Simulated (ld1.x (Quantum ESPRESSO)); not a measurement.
# PBE TM dataset for samarium (Sm), scalar-relativistic all-electron reference.

ld1.x (Quantum ESPRESSO) 7.5 was run on this input:

```
&input
   title='Sm', zed=62., rel=1, dft='PBE', iswitch=3,
   config='[Xe] 4f6 5d0 6s2 6p0',
   nld=4, rlderiv=3.60, eminld=-5.0, emaxld=5.0, deld=0.02
 /
 &inputp
   pseudotype=2, tm=.true., lloc=0,
   nlcc=.false.,
   file_pseudopw='Sm.UPF', file_wfcaegen='ae.wfc', file_wfcncgen='nc.wfc', file_beta='beta', file_chi='chi'
 /
4
5P  2  1   6.00   0.00  1.90  1.90  0.0
5D  3  2   0.00   0.00  3.30  3.30  0.0
4F  4  3   6.00   0.00  0.90  0.90  0.0
5S  1  0   2.00   0.00  1.95  1.95  0.0
 &test
   configts(1)='4f6 5s2 5p6 5d0 6s2 6p0'
 /
```

Command:

```bash
ld1.x < Sm.in > Sm.out
```

Resulting log (shortened: banner, matrices, multipoles, cross overlaps and the repeated all-electron block are left out):

```
Program LD1 v.7.5
     --------------------------- All-electron run ----------------------------

     Sm
     scalar relativistic calculation

     atomic number is 62.00
     dft =PBE   lsd =0 sic =0 latt =0  beta=0.20 tr2=1.0E-14
     Exchange-correlation= PBE
                           (   1   4   3   4   0   0   0)
     mesh =1259 r(mesh) =  99.27220 a.u. xmin = -7.00 dx = 0.01250
     1 Ry =  13.60569312 eV, c = 137.03599908

     n l     nl                  e(Ry)          e(Ha)          e(eV)
     1 0     1S 1( 2.00)     -3430.9348     -1715.4674    -46680.2466
     2 0     2S 1( 2.00)      -560.6449      -280.3224     -7627.9623
     2 1     2P 1( 6.00)      -500.0836      -250.0418     -6803.9843
     3 0     3S 1( 2.00)      -122.8350       -61.4175     -1671.2552
     3 1     3P 1( 6.00)      -103.9062       -51.9531     -1413.7157
     4 0     4S 1( 2.00)       -24.4078       -12.2039      -332.0844
     4 1     4P 1( 6.00)       -18.1886        -9.0943      -247.4685
     3 2     3D 1(10.00)       -78.2939       -39.1469     -1065.2424
     5 0     5S 1( 2.00)        -3.1802        -1.5901       -43.2685
     5 1     5P 1( 6.00)        -1.7074        -0.8537       -23.2302
     4 2     4D 1(10.00)        -9.4665        -4.7333      -128.7985
     4 3     4F 1( 6.00)        -0.1815        -0.0908        -2.4700
     5 2     5D 1( 0.00)        -0.1236        -0.0618        -1.6818
     6 0     6S 1( 2.00)        -0.2633        -0.1316        -3.5822
     6 1     6P 1( 0.00)        -0.0888        -0.0444        -1.2080

     final scf error:  7.8E-15 reached in  28 iterations

     Etot =  -20854.432852 Ry,  -10427.216426 Ha, -283739.013644 eV

     Ekin =   22293.799343 Ry,   11146.899671 Ha,  303322.592400 eV
     Encl =  -50769.955657 Ry,  -25384.977828 Ha, -690760.436536 eV
     Eh   =    8092.225354 Ry,    4046.112677 Ha,  110100.334842 eV
     Exc  =    -470.501892 Ry,    -235.250946 Ha,   -6401.504350 eV

     normalization and overlap integrals

     s(1S/1S) =  1.000000  <r> =   0.0227  <r2> =    0.0007  r(max) =   0.0144
     s(2S/2S) =  1.000000  <r> =   0.0970  <r2> =    0.0111  r(max) =   0.0819
     s(2P/2P) =  1.000000  <r> =   0.0855  <r2> =    0.0089  r(max) =   0.0662
     s(3S/3S) =  1.000000  <r> =   0.2549  <r2> =    0.0742  r(max) =   0.2341
     s(3P/3P) =  1.000000  <r> =   0.2533  <r2> =    0.0743  r(max) =   0.2283
     s(4S/4S) =  1.000000  <r> =   0.5791  <r2> =    0.3785  r(max) =   0.5408
     s(4P/4P) =  1.000000  <r> =   0.6132  <r2> =    0.4276  r(max) =   0.5615
     s(3D/3D) =  1.000000  <r> =   0.2310  <r2> =    0.0627  r(max) =   0.1869
     s(5S/5S) =  1.000000  <r> =   1.4099  <r2> =    2.2375  r(max) =   1.2654
     s(5P/5P) =  1.000000  <r> =   1.6611  <r2> =    3.1415  r(max) =   1.4339
     s(4D/4D) =  1.000000  <r> =   0.6707  <r2> =    0.5221  r(max) =   0.5903
     s(4F/4F) =  1.000000  <r> =   1.0194  <r2> =    1.4728  r(max) =   0.6129
     s(5D/5D) =  1.000000  <r> =   3.3473  <r2> =   14.1568  r(max) =   2.1660
     s(6S/6S) =  1.000000  <r> =   4.3206  <r2> =   21.2266  r(max) =   3.6615
     s(6P/6P) =  1.000000  <r> =   6.0658  <r2> =   42.3694  r(max) =   4.9425

     ------------------------ End of All-electron run ------------------------

     --------------------- Generating NC pseudopotential ---------------------

      Generating local pot.: lloc=0, matching radius rcloc =   1.9500

      Wfc   5P  rcut= 1.911  Using Troullier-Martins method

      Wfc   5D  rcut= 3.313  Using Troullier-Martins method

      Wfc   4F  rcut= 0.903  Using Troullier-Martins method

     ------------------- End of pseudopotential generation -------------------

     Computing logarithmic derivative in   3.59353

       Warning: n=4, l=3 expected 0 nodes, found 1
       Setting wfc to zero for this iteration
       (This warning will only be printed once per wavefunction)

     Computing logarithmic derivative in   3.59353
     Computing the partial wave expansion
       no projector for channel:   0
     R is outside the sphere for l=    1 j= 0.00
     R is outside the sphere for l=    2 j= 0.00
     R is outside the sphere for l=    3 j= 0.00

     ---------------------- Testing the pseudopotential ----------------------

     Sm
     scalar relativistic calculation

     atomic number is 62.00   valence charge is 16.00
     dft =PBE   lsd =0 sic =0 latt =0  beta=0.20 tr2=1.0E-14
     mesh =1259 r(mesh) =  99.27220 xmin = -7.00 dx = 0.01250

     n l     nl             e AE (Ry)        e PS (Ry)    De AE-PS (Ry)
     4 3     4F   1( 6.00)       -0.18154       -0.18131       -0.00023
     1 0     5S   1( 2.00)       -3.18018       -3.18018        0.00000
     2 1     5P   1( 6.00)       -1.70739       -1.70740        0.00001
     3 2     5D   1( 0.00)       -0.12361       -0.12361       -0.00000
     2 0     6S   1( 2.00)       -0.26329       -0.28707        0.02378  !
     3 1     6P   1( 0.00)       -0.08879       -0.08956        0.00077

     eps = 5.9E-15  iter = 32

     Etot =  -20854.432852 Ry,  -10427.216426 Ha, -283739.013644 eV
     Etotps =  -161.815212 Ry,     -80.907606 Ha,   -2201.608122 eV

     Ekin =     191.288442 Ry,      95.644221 Ha,    2602.611838 eV
     Encl =    -328.767673 Ry,    -164.383836 Ha,   -4473.112063 eV
     Ehrt =     149.094280 Ry,      74.547140 Ha,    2028.531022 eV
     Ecxc =     -18.406154 Ry,      -9.203077 Ha,    -250.428476 eV
     Epseu=    -155.024108 Ry,     -77.512054 Ha,   -2109.210443 eV

     ---------------------- End of pseudopotential test ----------------------
```

Generation and configuration tests took about 3 s on one core of a shared server CPU.

Transferability test of the new file with ld1.x, input:

```
&input
   title='Sm', zed=62., rel=1, dft='PBE', iswitch=2,
   config='[Xe] 4f6 5d0 6s2 6p0'
 /
 &test
   file_pseudo='Sm.UPF', nconf=8,
   configts(1)='4f6 5s2 5p6 5d0 6s2 6p0',
   configts(2)='4f6 5s2 5p6 5d0 6s1 6p0',
   configts(3)='4f6 5s2 5p6 5d0 6s0 6p0',
   configts(4)='4f5 5s2 5p6 5d0 6s0 6p0',
   configts(5)='4f5 5s2 5p6 5d0 6s2 6p0',
   configts(6)='4f6 5s2 5p6 5d1 6s1 6p0',
   configts(7)='4f6 5s2 5p6 5d0 6s0 6p2',
   configts(8)='4f5 5s2 5p6 5d1 6s1 6p0'
 /
```

```bash
ld1.x < Sm.test.in > Sm.test.out
```

Pseudopotential blocks of its output, shortened (energy terms left out; the distinct warnings before each block abridged to one line each):

```
     BEWARE! Errors in PS-KS equations
     Warning: n=4, l=3 expected 0 nodes, found 1
     ---------------------- Testing the pseudopotential ----------------------

     n l     nl             e AE (Ry)        e PS (Ry)    De AE-PS (Ry)
     4 3     4F   1( 6.00)       -0.18154       -0.18131       -0.00023
     1 0     5S   1( 2.00)       -3.18018       -3.18018        0.00000
     2 1     5P   1( 6.00)       -1.70739       -1.70740        0.00001
     3 2     5D   1( 0.00)       -0.12361       -0.12361       -0.00000
     2 0     6S   1( 2.00)       -0.26329       -0.28707        0.02378  !
     3 1     6P   1( 0.00)       -0.08879       -0.08956        0.00077

     eps = 7.0E-15  iter = 30

     Etot =  -20854.432852 Ry,  -10427.216426 Ha, -283739.013644 eV
     Etotps =  -161.815213 Ry,     -80.907606 Ha,   -2201.608130 eV

     ---------------------- End of pseudopotential test ----------------------

          ---------------------- Testing the pseudopotential ----------------------

     n l     nl             e AE (Ry)        e PS (Ry)    De AE-PS (Ry)
     4 3     4F   1( 6.00)       -0.62951       -0.65226        0.02275  !
     1 0     5S   1( 2.00)       -3.63292       -3.65466        0.02174  !
     2 1     5P   1( 6.00)       -2.15899       -2.17983        0.02084  !
     3 2     5D   1( 0.00)       -0.52929       -0.54384        0.01455  !
     2 0     6S   1( 1.00)       -0.61881       -0.66210        0.04329  !
     3 1     6P   1( 0.00)       -0.39011       -0.39877        0.00866  !

     eps = 5.3E-15  iter = 16

     Etot =  -20853.995804 Ry,  -10426.997902 Ha, -283733.067302 eV
     Etotps =  -161.345083 Ry,     -80.672541 Ha,   -2195.211680 eV
     dEtot_ae =       0.437048 Ry
     dEtot_ps =       0.470130 Ry,   Delta E=      -0.033082 Ry

     ---------------------- End of pseudopotential test ----------------------

          ---------------------- Testing the pseudopotential ----------------------

     n l     nl             e AE (Ry)        e PS (Ry)    De AE-PS (Ry)
     4 3     4F   1( 6.00)       -1.15469       -1.21212        0.05743  !
     1 0     5S   1( 2.00)       -4.16337       -4.21525        0.05188  !
     2 1     5P   1( 6.00)       -2.68503       -2.73355        0.04852  !
     3 2     5D   1( 0.00)       -1.00111       -1.03638        0.03527  !
     2 0     6S   1( 0.00)       -1.01278       -1.08527        0.07249  !
     3 1     6P   1( 0.00)       -0.72086       -0.74344        0.02258  !

     eps = 7.6E-15  iter = 20

     Etot =  -20853.180749 Ry,  -10426.590375 Ha, -283721.977913 eV
     Etotps =  -160.473101 Ry,     -80.236550 Ha,   -2183.347763 eV
     dEtot_ae =       1.252103 Ry
     dEtot_ps =       1.342112 Ry,   Delta E=      -0.090009 Ry

     ---------------------- End of pseudopotential test ----------------------

          ---------------------- Testing the pseudopotential ----------------------

     n l     nl             e AE (Ry)        e PS (Ry)    De AE-PS (Ry)
     4 3     4F   1( 5.00)       -2.38289       -2.46621        0.08332  !
     1 0     5S   1( 2.00)       -5.22437       -5.29072        0.06636  !
     2 1     5P   1( 6.00)       -3.67476       -3.72258        0.04782  !
     3 2     5D   1( 0.00)       -1.79694       -1.82742        0.03047  !
     2 0     6S   1( 0.00)       -1.61280       -1.74455        0.13175  !
     3 1     6P   1( 0.00)       -1.23667       -1.26859        0.03193  !

     eps = 6.2E-15  iter = 25

     Etot =  -20851.428368 Ry,  -10425.714184 Ha, -283698.135557 eV
     Etotps =  -158.653388 Ry,     -79.326694 Ha,   -2158.589304 eV
     dEtot_ae =       3.004484 Ry
     dEtot_ps =       3.161825 Ry,   Delta E=      -0.157341 Ry

     ---------------------- End of pseudopotential test ----------------------

          ---------------------- Testing the pseudopotential ----------------------

     n l     nl             e AE (Ry)        e PS (Ry)    De AE-PS (Ry)
     4 3     4F   1( 5.00)       -1.21178       -1.18952       -0.02226  !
     1 0     5S   1( 2.00)       -4.05927       -4.04032       -0.01895  !
     2 1     5P   1( 6.00)       -2.52293       -2.49577       -0.02716  !
     3 2     5D   1( 0.00)       -0.73509       -0.71487       -0.02022  !
     2 0     6S   1( 2.00)       -0.73131       -0.78064        0.04933  !
     3 1     6P   1( 0.00)       -0.46341       -0.46046       -0.00295

     eps = 9.0E-15  iter = 18

     Etot =  -20853.758828 Ry,  -10426.879414 Ha, -283729.843073 eV
     Etotps =  -161.153265 Ry,     -80.576632 Ha,   -2192.601869 eV
     dEtot_ae =       0.674025 Ry
     dEtot_ps =       0.661948 Ry,   Delta E=       0.012077 Ry

     ---------------------- End of pseudopotential test ----------------------

          ---------------------- Testing the pseudopotential ----------------------

     n l     nl             e AE (Ry)        e PS (Ry)    De AE-PS (Ry)
     4 3     4F   1( 6.00)       -0.10782       -0.12905        0.02123  !
     1 0     5S   1( 2.00)       -3.09944       -3.11566        0.01622  !
     2 1     5P   1( 6.00)       -1.63221       -1.64543        0.01322  !
     3 2     5D   1( 1.00)       -0.08323       -0.09034        0.00711  !
     2 0     6S   1( 1.00)       -0.23703       -0.26424        0.02721  !
     3 1     6P   1( 0.00)       -0.07784       -0.08189        0.00405

     eps = 4.0E-15  iter = 25

     Etot =  -20854.285310 Ry,  -10427.142655 Ha, -283737.006224 eV
     Etotps =  -161.645926 Ry,     -80.822963 Ha,   -2199.304860 eV
     dEtot_ae =       0.147543 Ry
     dEtot_ps =       0.169287 Ry,   Delta E=      -0.021745 Ry

     ---------------------- End of pseudopotential test ----------------------

          ---------------------- Testing the pseudopotential ----------------------

     n l     nl             e AE (Ry)        e PS (Ry)    De AE-PS (Ry)
     4 3     4F   1( 6.00)       -0.36093       -0.40234        0.04141  !
     1 0     5S   1( 2.00)       -3.36637       -3.40222        0.03586  !
     2 1     5P   1( 6.00)       -1.89096       -1.92356        0.03261  !
     3 2     5D   1( 0.00)       -0.25818       -0.27871        0.02053  !
     2 0     6S   1( 0.00)       -0.35918       -0.40294        0.04376  !
     3 1     6P   1( 2.00)       -0.16584       -0.17717        0.01134  !

     eps = 7.8E-15  iter = 14

     Etot =  -20854.064764 Ry,  -10427.032382 Ha, -283734.005544 eV
     Etotps =  -161.391788 Ry,     -80.695894 Ha,   -2195.847142 eV
     dEtot_ae =       0.368089 Ry
     dEtot_ps =       0.423425 Ry,   Delta E=      -0.055336 Ry

     ---------------------- End of pseudopotential test ----------------------

          ---------------------- Testing the pseudopotential ----------------------

     n l     nl             e AE (Ry)        e PS (Ry)    De AE-PS (Ry)
     4 3     4F   1( 5.00)       -1.04101       -1.07957        0.03856  !
     1 0     5S   1( 2.00)       -3.88984       -3.91498        0.02514  !
     2 1     5P   1( 6.00)       -2.36624       -2.37561        0.00937  !
     3 2     5D   1( 1.00)       -0.62537       -0.62902        0.00365
     2 0     6S   1( 1.00)       -0.66285       -0.72206        0.05921  !
     3 1     6P   1( 0.00)       -0.41510       -0.42284        0.00774  !

     eps = 3.1E-17  iter = 17

     Etot =  -20853.741612 Ry,  -10426.870806 Ha, -283729.608843 eV
     Etotps =  -161.073639 Ry,     -80.536819 Ha,   -2191.518502 eV
     dEtot_ae =       0.691240 Ry
     dEtot_ps =       0.741574 Ry,   Delta E=      -0.050334 Ry

     ---------------------- End of pseudopotential test ----------------------
```
